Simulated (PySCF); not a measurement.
The PySCF input:
```python
from pyscf import gto, scf, dft

mol = gto.M(
    atom='''
C    -1.850540   -1.496948    0.539624
C    -1.366552   -0.605599   -0.595255
N    -0.096049    0.065395   -0.262686
Si   -0.101975    1.584728    0.440950
C     1.075539   -0.765668   -0.546331
C     2.387721   -0.150350   -0.105307
H    -2.020823   -0.913171    1.441143
H    -1.134701   -2.282188    0.764237
H    -2.786238   -1.968205    0.253283
H    -2.128444    0.144315   -0.818270
H    -1.205618   -1.199622   -1.496558
H    -1.426099    2.165918    0.549868
H     1.109451    2.230619    0.893606
H     0.937040   -1.728986   -0.048578
H     1.099680   -0.948156   -1.625389
H     3.198662   -0.830377   -0.354111
H     2.574548    0.789625   -0.621618
H     2.405524    0.007660    0.971497
''',
    basis='def2-svp',
    charge=1,
    spin=0,
    verbose=5,
)

mf = dft.RKS(mol)
mf.xc = 'tpss'
mf = mf.density_fit(auxbasis='def2-universal-jkfit')
mf.kernel()
```

What does this run give for the nuclear repulsion energy, HOMO energy, total energy, HOMO-LUMO gap, Mulliken (on the basis functions themselves) charges in atom order, number of basis functions?


```
Item                                                                                                                                                                                                                                       Result
------------------------------------------------------------------  -----------------------------------------------------------------------------------------------------------------------------------------------------------------------------
nuclear repulsion energy                                                                                                                                                                                                              313.8738 Eh
HOMO energy                                                                                                                                                                                                                             -11.70 eV
total energy                                                                                                                                                                                                                         -503.4499 Eh
HOMO-LUMO gap                                                                                                                                                                                                                             3.70 eV
Mulliken (on the basis functions themselves) charges in atom order  C1 -0.01, C2 0.06, N3 -0.42, Si4 0.56, C5 0.09, C6 -0.07, H7 0.04, H8 0.05, H9 0.08, H10 0.07, H11 0.07, H12 0.06, H13 0.06, H14 0.08, H15 0.08, H16 0.08, H17 0.06, H18 0.06
number of basis functions                                                                                                                                                                                                                     148
```

Roughly what does it cost on one core?

about 28 core-seconds (a rough figure).
